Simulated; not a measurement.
Here is a job for the program.
Input:
```yaml
crystal:
  periodic: [false, false, false]
  atoms:
    - {symbol: P, position_ang: [-0.00000000, -0.00000000, -1.02596741]}
    - {symbol: P, position_ang: [0.00000000, 0.00000000, 0.87502951]}
    - {symbol: H, position_ang: [0.00000000, 0.00000000, 2.26406841]}
basis:
  gaussian:
    orbitals: cc-pVTZ
hamiltonian:
  xc: b3lyp5
total_charge: 1
accuracy: high
```

### Question
What does this run give for the number of basis functions, total energy?

### Answer

```yaml
number_of_basis_functions: 82
total_energy: -682.8779 Eh
```
